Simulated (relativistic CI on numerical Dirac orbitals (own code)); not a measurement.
## Calculated levels, Fl77+

Calculated at this level of theory: Dirac-Coulomb-Breit CI, separate exchange-only KLI orbitals for each configuration, model QED (radiative potential, 1s self-energy scaled to tabulated hydrogen-like ionisation energies up to Z = 110 and extrapolated), unscaled Slater integrals (own radial code, finite nucleus).

Configuration list (outside the closed core [Ar] 3d10): 4s2 4p6 4d, 4s2 4p6 4f, 4s2 4p5 4d2, 4s2 4p5 4d 4f, 4s 4p6 4d2, 4s 4p6 4d 4f, 4s2 4p6 5s, 4s2 4p6 5p, 4p6 4d3, 4p5 4d4, 4p5 4d3 4f, 4s 4p6 4f2, 4s 4p5 4f3, 4p6 4f3. Double excitations out of closed p, d and f shells are left out; levels of such configurations are missing from the list, as are those of other unlisted configurations, and high levels can miss mixing partners.

The lowest level is 4s2 4p6 4d 2D_3/2, with 100 % of that term; Hund's rules for 4s2 4p6 4d give 2D with J = 3/2, in agreement.

```csv
No.,Configuration,Term,J,E (10³ cm⁻¹),%,Lifetime (s),jj configuration (%)
1,4s2 4p6 4d,2D,3/2,0.0,100,,4d3/2 (100)
2,4s2 4p6 4d,2D,5/2,1442.3,100,3.15e-08,4d5/2 (100)
3,4s2 4p5 4d2,4D°,3/2,2489.5,33,7.28e-11,4p3/2^3 4d3/2^2 (100)
4,4s2 4p5 4d2,4D°,1/2,2530.6,75,1.10e-11,4p3/2^3 4d3/2^2 (98)
5,4s2 4p5 4d2,4F°,5/2,2548.3,31,2.04e-11,4p3/2^3 4d3/2^2 (99)
6,4s2 4p5 4d2,2G°,7/2,2558.2,35,1.95e-07,4p3/2^3 4d3/2^2 (100)
7,4s2 4p5 4d2,2P°,3/2,2698.7,37,5.07e-11,4p3/2^3 4d3/2^2 (99)
8,4s2 4p5 4d2,4D°,5/2,3884.0,46,4.16e-10,4p3/2^3 4d3/2 4d5/2 (99)
9,4s2 4p5 4d2,4G°,9/2,3926.2,69,2.28e-08,4p3/2^3 4d3/2 4d5/2 (100)
10,4s2 4p5 4d2,4F°,7/2,3945.6,43,2.45e-11,4p3/2^3 4d3/2 4d5/2 (99)
11,4s2 4p5 4d2,4D°,3/2,3979.1,47,1.11e-11,4p3/2^3 4d3/2 4d5/2 (99)
12,4s2 4p5 4d2,4P°,5/2,3982.9,36,2.14e-11,4p3/2^3 4d3/2 4d5/2 (100)
13,4s2 4p5 4d2,2H°,11/2,3993.8,77,1.42e-05,4p3/2^3 4d3/2 4d5/2 (100)
14,4s2 4p5 4d2,2G°,7/2,4003.5,45,4.72e-10,4p3/2^3 4d3/2 4d5/2 (100)
15,4s2 4p5 4d2,2S°,1/2,4039.1,37,2.35e-09,4p3/2^3 4d3/2 4d5/2 (100)
16,4s2 4p5 4d2,2G°,7/2,4078.1,35,5.88e-11,4p3/2^3 4d3/2 4d5/2 (99)
17,4s2 4p5 4d2,4D°,5/2,4081.7,47,2.59e-11,4p3/2^3 4d3/2 4d5/2 (98)
18,4s2 4p5 4d2,4S°,3/2,4106.7,39,3.94e-11,4p3/2^3 4d3/2 4d5/2 (100)
19,4s2 4p5 4d2,2G°,9/2,4113.7,66,6.17e-07,4p3/2^3 4d3/2 4d5/2 (100)
20,4s2 4p5 4d2,2F°,5/2,4151.7,45,1.04e-12,4p3/2^3 4d3/2 4d5/2 (59)
21,4s2 4p5 4d2,2D°,3/2,4312.1,48,1.62e-13,4p3/2^3 4d3/2 4d5/2 (99)
22,4s2 4p5 4d2,2P°,1/2,4380.2,74,1.44e-13,4p3/2^3 4d3/2 4d5/2 (98)
23,4s2 4p6 4f,2F°,5/2,4618.1,57,1.06e-13,4f5/2 (57)
24,4s2 4p6 4f,2F°,7/2,4852.6,94,1.76e-12,4f7/2 (94)
25,4s2 4p5 4d2,4G°,11/2,5360.9,77,1.69e-08,4p3/2^3 4d5/2^2 (100)
26,4s2 4p5 4d2,2D°,5/2,5408.7,53,3.34e-10,4p3/2^3 4d5/2^2 (100)
27,4s2 4p5 4d2,4F°,9/2,5433.7,53,1.56e-08,4p3/2^3 4d5/2^2 (100)
28,4s2 4p5 4d2,2F°,7/2,5470.3,49,1.93e-12,4p3/2^3 4d5/2^2 (98)
29,4s2 4p5 4d2,2P°,1/2,5497.4,60,9.50e-11,4p3/2^3 4d5/2^2 (100)
30,4s2 4p5 4d2,2P°,3/2,5643.6,54,7.25e-10,4p3/2^3 4d5/2^2 (100)
31,4s2 4p5 4d2,2F°,7/2,5657.2,47,2.78e-13,4p3/2^3 4d5/2^2 (96)
32,4s2 4p5 4d2,2P°,3/2,5793.3,58,1.62e-13,4p3/2^3 4d5/2^2 (99)
33,4s2 4p5 4d2,2D°,5/2,5824.0,59,1.20e-13,4p3/2^3 4d5/2^2 (99)
34,4s2 4p5 4d 4f,4G,5/2,6729.3,82,6.40e-12,4p3/2^3 4d3/2 4f5/2 (100)
35,4s2 4p5 4d 4f,2I,11/2,6831.5,48,2.15e-11,4p3/2^3 4d3/2 4f5/2 (100)
36,4s2 4p5 4d 4f,4H,7/2,6850.2,36,3.63e-12,4p3/2^3 4d3/2 4f5/2 (98)
37,4s2 4p5 4d 4f,4F,3/2,6877.9,33,5.38e-13,4p3/2^3 4d3/2 4f5/2 (100)
38,4s2 4p5 4d 4f,4D,1/2,6882.0,61,5.52e-13,4p3/2^3 4d3/2 4f5/2 (99)
39,4s2 4p5 4d 4f,4H,9/2,6891.0,31,1.88e-11,4p3/2^3 4d3/2 4f5/2 (100)
40,4s2 4p5 4d 4f,2D,5/2,6898.1,29,5.98e-13,4p3/2^3 4d3/2 4f5/2 (99)
41,4s2 4p5 4d 4f,2F,7/2,6924.1,32,6.40e-13,4p3/2^3 4d3/2 4f5/2 (100)
42,4s2 4p5 4d 4f,4F,3/2,6978.3,68,2.68e-13,4p3/2^3 4d3/2 4f5/2 (97)
43,4s2 4p5 4d 4f,4F,5/2,6984.9,29,2.61e-13,4p3/2^3 4d3/2 4f5/2 (98)
44,4s2 4p5 4d 4f,2H,9/2,7024.0,39,2.44e-13,4p3/2^3 4d3/2 4f5/2 (99)
45,4s2 4p5 4d 4f,4G,7/2,7043.9,30,2.37e-13,4p3/2^3 4d3/2 4f5/2 (99)
46,4s2 4p5 4d 4f,4P,1/2,7070.1,42,4.06e-13,4p3/2^3 4d3/2 4f5/2 (97)
47,4s2 4p5 4d 4f,2D,5/2,7119.0,35,3.37e-13,4p3/2^3 4d3/2 4f5/2 (99)
48,4s2 4p5 4d 4f,2P,3/2,7135.9,30,3.49e-13,4p3/2^3 4d3/2 4f5/2 (98)
49,4s2 4p5 4d 4f,4D,7/2,7319.8,28,8.72e-13,4p3/2^3 4d3/2 4f7/2 (99)
50,4s2 4p5 4d 4f,2H,11/2,7351.6,37,8.95e-13,4p3/2^3 4d3/2 4f7/2 (99)
51,4s2 4p5 4d 4f,4F,9/2,7372.7,39,8.59e-13,4p3/2^3 4d3/2 4f7/2 (98)
52,4s2 4p5 4d 4f,4I,13/2,7404.1,45,1.18e-12,4p3/2^3 4d3/2 4f7/2 (97)
53,4s2 4p5 4d 4f,4D,7/2,7410.2,29,8.35e-13,4p3/2^3 4d3/2 4f7/2 (99)
54,4s2 4p5 4d 4f,2F,5/2,7410.4,39,8.30e-13,4p3/2^3 4d3/2 4f7/2 (97)
55,4s2 4p5 4d 4f,2G,9/2,7431.9,37,9.21e-13,4p3/2^3 4d3/2 4f7/2 (99)
56,4s2 4p5 4d 4f,2F,5/2,7468.2,49,9.29e-13,4p3/2^3 4d3/2 4f7/2 (98)
57,4s2 4p5 4d 4f,4G,9/2,7477.9,29,1.05e-12,4p3/2^3 4d3/2 4f7/2 (97)
58,4s2 4p5 4d 4f,2D,3/2,7487.8,28,8.43e-13,4p3/2^3 4d3/2 4f7/2 (98)
59,4s2 4p5 4d 4f,2G,7/2,7488.2,40,9.04e-13,4p3/2^3 4d3/2 4f7/2 (98)
60,4s2 4p5 4d 4f,2G,7/2,7513.9,30,9.05e-13,4p3/2^3 4d3/2 4f7/2 (98)
61,4s2 4p5 4d 4f,4H,11/2,7514.1,34,1.14e-12,4p3/2^3 4d3/2 4f7/2 (97)
62,4s2 4p5 4d 4f,2D,3/2,7521.6,42,8.83e-13,4p3/2^3 4d3/2 4f7/2 (97)
63,4s2 4p5 4d 4f,4P,5/2,7544.4,36,7.75e-13,4p3/2^3 4d3/2 4f7/2 (99)
64,4s2 4p5 4d 4f,2P,1/2,7550.0,46,9.22e-13,4p3/2^3 4d3/2 4f7/2 (97)
65,4s2 4p5 4d 4f,4F,5/2,8303.7,31,3.97e-13,4p3/2^3 4d5/2 4f5/2 (99)
66,4s2 4p5 4d 4f,4F,7/2,8317.7,37,3.81e-13,4p3/2^3 4d5/2 4f5/2 (98)
67,4s2 4p5 4d 4f,4P,3/2,8323.3,39,4.24e-13,4p3/2^3 4d5/2 4f5/2 (99)
68,4s2 4p5 4d 4f,4H,11/2,8333.9,41,3.66e-13,4p3/2^3 4d5/2 4f5/2 (99)
69,4s2 4p5 4d 4f,4G,9/2,8356.2,41,3.72e-13,4p3/2^3 4d5/2 4f5/2 (98)
70,4s2 4p5 4d 4f,2F,5/2,8375.1,35,4.02e-13,4p3/2^3 4d5/2 4f5/2 (97)
```

Energies count from the lowest computed level; ° marks odd parity; lifetimes are radiative, by E1, M1, E2, M2, E3 decay to levels of this space only. Filled j subshells are mostly left out of the jj labels.

The mean weight of the leading LS term, summed over parents, in these 70 levels is 47 %, and that of the leading jj configuration (from the same eigenvectors) 98 %, so jj coupling describes them better and the LS labels are nominal.

At this charge energies of transitions that change n are usually good to better than 1 %, and those within a shell (Δn = 0) to a few per cent.

LS names give the leading component of a level, which can be under half, so a name can repeat, a term be missing and a line seem to break the LS rules.

Run time: the run behind this took 1.7 s on one thread of Intel Xeon Platinum 8375C (Ice Lake). The host was shared with other jobs.
